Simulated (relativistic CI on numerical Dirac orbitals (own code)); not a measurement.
Slater and spin-orbit integrals, Pa⁶⁵⁺

Computed by Dirac-Coulomb-Breit CI, KLI orbitals optimised for each configuration, a model potential for QED, unscaled Slater integrals (own radial code, finite nucleus).

Slater integrals F^k, G^k are unscaled and averaged over j, outside the closed core [Ne]; ζ comes from projecting the Hamiltonian with its Breit term on Σ l·s of the shell.

- 3s2 3p6 3d8: F^2(3d,3d) = 762240, F^4(3d,3d) = 492050, ζ(3d) = 588230 cm⁻¹; <r>(3d) = 0.1338, <r^2>(3d) = 0.02075 (bohr units).
- 3s2 3p5 3d9: ζ(3p) = 4.7756e+06, F^2(3p,3d) = 664660, G^1(3p,3d) = 710770, G^3(3p,3d) = 472370, ζ(3d) = 584800 cm⁻¹; <r>(3p) = 0.1472, <r^2>(3p) = 0.02524, <r>(3d) = 0.1339, <r^2>(3d) = 0.02079 (bohr units).
- 3s2 3p4 3d10: F^2(3p,3p) = 655420, ζ(3p) = 4.7746e+06 cm⁻¹; <r>(3p) = 0.1472, <r^2>(3p) = 0.02527 (bohr units).

(1) Give the Racah parameters of the d shell in 3s2 3p6 3d8.

Averages of the first 10 configurations, taken without configuration mixing, which lowers the lowest level and can move excited configurations by several eV; other configurations of the list can lie among them:

```json
{"Configuration": "3s2 3p6 3d8", "Parity": "even", "States": "45", "Average energy above the lowest level (eV)": "154.4"}
{"Configuration": "3s2 3p5 3d9", "Parity": "odd", "States": "60", "Average energy above the lowest level (eV)": "1051.9"}
{"Configuration": "3s2 3p4 3d10", "Parity": "even", "States": "15", "Average energy above the lowest level (eV)": "1960.1"}
{"Configuration": "3s 3p6 3d9", "Parity": "even", "States": "20", "Average energy above the lowest level (eV)": "1979.3"}
{"Configuration": "3p6 3d10", "Parity": "even", "States": "1", "Average energy above the lowest level (eV)": "3818.6"}
{"Configuration": "3s 3p5 3d10", "Parity": "odd", "States": "12", "Average energy above the lowest level (eV)": "2874.5"}
{"Configuration": "3s2 3p6 3d7 4s", "Parity": "even", "States": "240", "Average energy above the lowest level (eV)": "2985.9"}
{"Configuration": "3s2 3p6 3d7 4p", "Parity": "odd", "States": "720", "Average energy above the lowest level (eV)": "3338.6"}
{"Configuration": "3s2 3p4 3d9 4s", "Parity": "even", "States": "300", "Average energy above the lowest level (eV)": "4767.9"}
{"Configuration": "3s2 3p6 3d7 4d", "Parity": "even", "States": "1200", "Average energy above the lowest level (eV)": "3681.1"}
```

Answers

(1) B = F²/49 − 5F⁴/441 = 9977 cm⁻¹ and C = 35F⁴/441 = 39051 cm⁻¹.

Time and hardware: the calculation behind this took 1.7 s of wall time on one thread (processor not recorded).
